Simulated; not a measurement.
`CBC1=CB1` + `F/C=C/Br` → `CB/C=C/Br` + `FC1=CB1`  (formal exchange of groups at a B–C bond)

Isolated molecules relaxed with PBE0-D4/def2-TZVP; ΔE leaves out vibrations. CCSD(T)/CBS is the MP2 limit (def2-TZVPP, def2-QZVPP) plus CCSD(T) − MP2 in def2-TZVPP, frozen cores. Double bonds are as drawn, so ΔE can hold a change between cis and trans. DFT in def2-TZVPP. For Br outer-core shells are correlated without core-valence functions, which leaves a few kJ/mol of doubt a bond. Scalar relativity is left out up to krypton. Each species was taken in one conformer, which may not be the lowest.

```
        level  ΔE (kJ/mol)
         PBE0         15.1
HF/def2-TZVPP         16.6
```

Q: What does CCSD(T)/CBS give? (Estimate.)

A: Computed: +13.1 kJ/mol. The listed levels differ from it by 2.0, 3.5 kJ/mol.

Largest T1 diagnostic among the species: 0.012.

In def2-TZVPP, CCSD(T) changes the Hartree–Fock value by −4.8 kJ/mol (the triples alone add −1.7 kJ/mol) and MP2 changes it by −6.9 kJ/mol.

CCSD(T)/CBS has its own doubt, a few kJ/mol and more with outer-core shells, so smaller differences from it don't rank the levels.

Wall-clock times of runs on species here (6 to 11 atoms): PBE0-D4/def2-TZVPP single point (4 runs), 0.7 to 3.7 s each; CCSD(T)/def2-TZVPP single point (4 runs), 6.5 s to 5.3 min each. They ran on 2 to 4 threads of various AMD EPYC and Arm Neoverse processors. The hosts were shared, so the times are rough. The program was a development build.
